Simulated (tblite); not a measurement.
The geometries are computed with GFN2-xTB (gas phase). One conformer each, none proved a minimum here. Atom numbers follow the mapped SMILES.

Question: Order the C–C distances, shortest first.
A. C6–C10 in `[CH3:1][CH2:2][n:3]1[cH:4][p:5][c:6]([N:7]([CH3:8])[CH3:9])[cH:10]1` with C1–C2–N3–C4 89°
B. C3–C4 in `[CH3:1][O:2][C@:3]1([CH:4]=[O:5])[CH2:6][SiH2:7]1` with C1–O2–C3–C4 78°, O2–C3–C4–O5 -175°
C. C4–C5 in `[CH:1]#[C:2][CH2:3][CH2:4][C@H:5]([CH3:6])[CH2:7][CH2:8][CH3:9]` with C2–C3–C4–C5 59°, C3–C4–C5–C6 -174°, C4–C5–C7–C8 58°, C5–C7–C8–C9 177°
D. C2–C4 in `[CH2-:1]/[C:2]([CH3:3])=[CH:4]\[O:5][C:6]([F:7])([F:8])[F:9]` (charge -1) with C2–C4–O5–C6 85°

Answer: A (1.373 Å), D (1.418 Å), B (1.437 Å), C (1.533 Å).

- 1.373 Å: aromatic, aromatic carbon bearing nitrogen to aromatic CH next to a ring nitrogen, in a 5-membered ring
- 1.418 Å: drawn double in a drawing that doesn't fit all lengths, ends: carbon bonded to 3 C; carbon bonded to C, O and H
- 1.437 Å: drawn single, sp3 carbon bound to oxygen to aldehyde carbon
- 1.533 Å: drawn single, chain CH2 carbon to sp3 CH carbon

Question: Order these C–C–C angles, narrowest first.
A. C1–C2–C4 in `[CH2-:1]/[C:2]([CH3:3])=[CH:4]\[O:5][C:6]([F:7])([F:8])[F:9]` (charge -1) with C2–C4–O5–C6 85°
B. C4–C5–C7 in `[CH:1]#[C:2][CH2:3][CH2:4][C@H:5]([CH3:6])[CH2:7][CH2:8][CH3:9]` with C2–C3–C4–C5 59°, C3–C4–C5–C6 -174°, C4–C5–C7–C8 58°, C5–C7–C8–C9 177°
C. C4–C3–C6 in `[CH3:1][O:2][C@:3]1([CH:4]=[O:5])[CH2:6][SiH2:7]1` with C1–O2–C3–C4 78°, O2–C3–C4–O5 -175°

Answer: B (113.7°), C (117.8°), A (127.1°).

Time and hardware: 4 timed runs behind this (GFN2-xTB geometry optimisation; inputs of 15 to 25 atoms) took 0.47 to 2.4 s of wall time each, on one thread of Arm Neoverse V1 or Intel Xeon at 2.5 GHz. The hosts were shared with other jobs, which can slow a run.
